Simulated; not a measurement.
`Cl[CH2][ZnH]` + `OBCl` → `OB(Cl)CCl` + `[ZnH2]` at 400 K and 1 bar (formal exchange of groups at a C–Zn bond).

Program: an electronic-structure code. Geometries: PBE0-D4/def2-TZVP. ΔE: electronic, gas phase. CCSD(T)/CBS is the MP2 limit (def2-TZVPP, def2-QZVPP) plus CCSD(T) − MP2 in def2-TZVPP, frozen cores. This one scheme is used for every species. Scalar relativity is left out up to krypton. One conformer a species, not always the lowest.

| species | CCSD(T)/CBS energy (Eh) | H − E (kJ/mol) | S (J/(mol·K)) |
| --- | --- | --- | --- |
| `Cl[CH2][ZnH]` | -2277.98947 | 110.2 | 321.6 |
| `OBCl` | -561.03999 | 93.6 | 281.2 |
| `OB(Cl)CCl` | -1059.49282 | 156.8 | 356.9 |
| `[ZnH2]` | -1779.54550 | 43.9 | 212.3 |

H − E and S are ideal-gas, rigid-rotor, harmonic terms from PBE0-D4/def2-TZVP, for one conformer and one mirror image of each species. 1 Eh = 2625.50 kJ/mol, R = 8.31446 J/(mol·K).

Problem. By hand: ΔE, ΔH, ΔS and ΔG.

Solution. ΔE = (-1059.49282) + (-1779.54550) − (-2277.98947) − (-561.03999) = -0.00886 Eh = -23.3 kJ/mol. Δ(H − E) = 156.8 + 43.9 − 110.2 − 93.6 = -3.1, so ΔH = -26.4 kJ/mol. ΔS = 356.9 + 212.3 − 321.6 − 281.2 = -33.6 J/(mol·K). ΔG = -26.4 − 400 × (-33.6)/1000 = -13.0 kJ/mol.

Problem. By hand: the equilibrium constant, and the temperature at which ΔG would vanish if ΔH and ΔS stayed fixed.

Solution. log₁₀ K = −ΔG/(RT ln 10) = 1.7. ΔG = 0 at ΔH/ΔS = 786 K.

TΔS isn't small against ΔH here. A doubt of 5 kJ/mol in ΔE shifts log₁₀ K by 0.7 here. Other conformers and mirror images would add mixing entropy, several J/(mol·K) or more a flexible species. These are equilibria of isolated gas molecules and say nothing of rates. Largest T1 diagnostic: 0.016 (customary marks: 0.02 for closed shells, 0.045 for open ones).

Wall-clock times of runs on species here (3 to 8 atoms): PBE0-D4/def2-TZVPP single point (4 runs), 0.75 to 5.5 s each; PBE0-D4/def2-TZVP relaxation (4 runs), 3.4 to 53 s each; MP2/def2-QZVPP single point, 30 s; PBE0-D4/def2-TZVP vibrational analysis (4 runs), 9 s to 3.5 min each; CCSD(T)/def2-TZVPP single point (2 runs), 6 s to 2.9 min each; CCSD(T)/def2-QZVPP single point, 4.8 min. They ran on 2 threads of Arm Neoverse V1 or Arm Neoverse V2 (where recorded). Some hosts were shared, and the program was a development build.
